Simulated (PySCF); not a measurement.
Bonds: Hf1-C2, Hf1-C4, Hf1-C5, Hf1-C6, Hf1-C7, Hf1-Cl15, Hf1-Cl16, Hf1-Cl17, C2-C3, C2-C4, C2-C7, C4-C5, C5-C6, C6-C7. C3 carries H8, H9, H10; C4 carries H11; C5 carries H12; C6 carries H13; C7 carries H14.

Geometry: PBE0-D3(BJ)/def2-SVP; GIAO shifts from PySCF 2.14, gas phase, scalar relativity only through the core potential, averaged over equivalent atoms.

At PBE0/pcSseg-1 (def2-TZVP on Hf) (249 basis functions, 2.2 min wall time on 1 thread of an Arm Neoverse N1, shared host):
| atoms | δ (ppm) |
| --- | --- |
| C2 | 132.6 |
| C4/C7 | 122.2 |
| C5/C6 | 118.9 |
| C3 | 16.9 |
| H11/H14 | 6.62 |
| H12/H13 | 6.51 |
| H8/H9/H10 | 2.38 |
| Cl15/Cl16/Cl17 | 362.9 |

References, each an isolated molecule treated in the same way: TMS for $^{13}$C (σref 184.41) and $^{1}$H (σref 31.27); $^{35}$Cl (σref 943.27) vs HCl.

Question: What do these become at KT2/pcSseg-1 (def2-TZVP on Hf)?

Answer: 
```json
{"atoms": "C2", "δ at KT2/pcSseg-1 (def2-TZVP on Hf)": "123.9", "change": "-8.7"}
{"atoms": "C4/C7", "δ at KT2/pcSseg-1 (def2-TZVP on Hf)": "113.0", "change": "-9.2"}
{"atoms": "C5/C6", "δ at KT2/pcSseg-1 (def2-TZVP on Hf)": "110.0", "change": "-8.9"}
{"atoms": "C3", "δ at KT2/pcSseg-1 (def2-TZVP on Hf)": "17.8", "change": "+0.9"}
{"atoms": "H11/H14", "δ at KT2/pcSseg-1 (def2-TZVP on Hf)": "6.43", "change": "-0.19"}
{"atoms": "H12/H13", "δ at KT2/pcSseg-1 (def2-TZVP on Hf)": "6.35", "change": "-0.16"}
{"atoms": "H8/H9/H10", "δ at KT2/pcSseg-1 (def2-TZVP on Hf)": "2.38", "change": "+0.00"}
{"atoms": "Cl15/Cl16/Cl17", "δ at KT2/pcSseg-1 (def2-TZVP on Hf)": "398.5", "change": "+35.6"}
```

δ = σ(ref) − σ, references computed at the same level: TMS for $^{13}$C (σref 183.22), $^{1}$H (σref 31.18); $^{35}$Cl (σref 942.74) against HCl.

The largest change is at Cl15/Cl16/Cl17 (chlorine bonded to Hf). Cost: 249 basis functions, 2.1 min wall time on 1 thread of an Arm Neoverse N1, shared host. The order of the carbon signals is the same at both levels.

Hf is described by an effective core potential, so it has no shielding of its own here; spin–orbit effects on the atoms bonded to it, which can be large, are absent, and the values of these neighbours are rough. The averaged Cl atoms aren't alike in the static structure (σ from 558 to 592 ppm); the average presumes fast exchange among these sites.
